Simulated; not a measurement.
Redistribution: CH2F2 + CHBr2I → CHF2I + CH2Br2

Species: CH2F2 (difluoromethane) `FCF`, singlet; CHBr2I (dibromoiodomethane) `BrC(Br)I`, singlet; CHF2I (difluoroiodomethane) `FC(F)I`, singlet; CH2Br2 (dibromomethane) `BrCBr`, singlet. The partners trade H for I; both sit on C, so the bond types are kept.

Shapes, held fixed at every level: PBE0-D4/def2-TZVP. Programs: an electronic-structure code. The zero-point and thermal change to 298 K, harmonic and unscaled (PBE0-D4/def2-TZVP), is -1.0 kJ/mol.

Task: Estimate ΔH(298 K) of this reaction.

Result: The highest level, CCSD(T)/def2-TZVPP, gives ΔH(298 K) = -11.8 kJ/mol; the levels span -25.4 to -1.9. The column of differences is taken from that level and isn't an error. No measured value is set beside it here. For atoms past krypton def2 sets carry core potentials with scalar relativity. Relativity is left out for Br. Outer-core shells of Br, I are correlated, in sets that cover them unevenly.

| level | kind | ΔH(298 K) (kJ/mol) | less CCSD(T)/def2-TZVPP |
| --- | --- | --- | --- |
| SPW92/def2-TZVPP | LDA | -25.4 | -13.6 |
| B3LYP-D4/def2-TZVPP | global hybrid | -17.3 | -5.5 |
| BHLYP-D4/def2-TZVPP | global hybrid | -13.6 | -1.8 |
| r2SCAN0-D4/def2-TZVPP | global hybrid | -22.7 | -10.9 |
| MP2/def2-TZVPP | perturbation theory | -1.9 | +9.9 |
| CCSD(T)/def2-SVP | coupled cluster or CI | -11.9 | -0.1 |
| CCSD/def2-SVP | coupled cluster or CI | -12.4 | -0.6 |
| CCSD(T)/def2-TZVPP | coupled cluster or CI | -11.8 | 0.0 |

Time and hardware: 28 timed runs behind this (inputs of 5 atoms) took 0.25 to 51 s of wall time each (median 2.6 s), on 2 to 4 threads of Arm Neoverse V1 or Arm Neoverse V2 (where recorded). Among them: BHLYP-D4/def2-TZVPP single point (4 runs), 0.5 to 2.8 s each; PBE0-D4/def2-TZVP vibrational analysis (4 runs), 7 to 51 s each. The times give a sense of scale, and aren't a controlled comparison. Some hosts were shared, so the times are rough. The program was a development build.
